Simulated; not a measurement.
The numbers below are computed, except where a source is named.
Task: Bh III, configuration [Rn] 5f14 6d4 7s1. Level of theory: scalar-relativistic Kohn-Sham, r2SCAN, spin-polarised, spherical densities, finite nucleus; open shells are filled with parallel spins first (spin-orbit coupling, left out, can overturn this in heavy ions); meta-GGA in the generalised Kohn-Sham scheme; Fermi nuclear charge, rms radius 5.97 fm (estimated from 0.836 A^(1/3) + 0.57 fm) (a radial shooting solver on a logarithmic mesh with Libxc functionals). Some entries of the table are withheld. Estimate them.

orbital,occ.,eigenvalue (Ry),<1/r> (bohr^-1)
1s up,1,-12498.86,166.9
1s down,1,-12498.86,166.9
2s up,1,-2492.543,39.44
2s down,1,-2492.530,39.44
2p up,3,-1931.827,29.47
2p down,3,-1931.816,29.47
3s up,1,-661.3212,14.23
3s down,1,-661.3198,14.23
3p up,3,-510.2412,11.51
3p down,3,-510.2395,11.51
3d up,5,-409.0556,10.43
3d down,5,-409.0488,10.43
4s up,1,-185.1946,6.227
4s down,1,-185.1862,6.227
4p up,3,-136.0980,5.200
4p down,3,-136.0918,5.200
4d up,5,-97.36525,4.666
4d down,5,-97.35675,4.666
4f up,7,-60.08518,4.312
4f down,7,-60.07658,4.312
5s up,1,-46.52030,2.908
5s down,1,-46.49579,2.908
5p up,3,-30.54786,2.425
5p down,3,-30.52839,2.424
5d up,5,-16.76735,2.060
5d down,5,-16.75063,2.060
6s up,1,-8.69043,1.274
6s down,1,-8.61320,1.286
6p up,3,-4.73794,0.9732
6p down,3,-4.54768,0.9964
5f up,7,-4.09524,(1)
5f down,7,-4.05217,(2)
7s up,1,(3),(4)
6d up,4,-1.70421,0.6490
7s down,0,(5),(6)
6d down,0,-1.36799,0.6632

Result: 
(1) 5f up <1/r> (bohr^-1): 1.573
(2) 5f down <1/r> (bohr^-1): 1.584
(3) 7s up eigenvalue (Ry): -1.79030
(4) 7s up <1/r> (bohr^-1): 0.5050
(5) 7s down eigenvalue (Ry): -1.40202
(6) 7s down <1/r> (bohr^-1): 0.4799

Run time: the run behind this took 0.43 s (wall time) on one thread (processor not recorded).
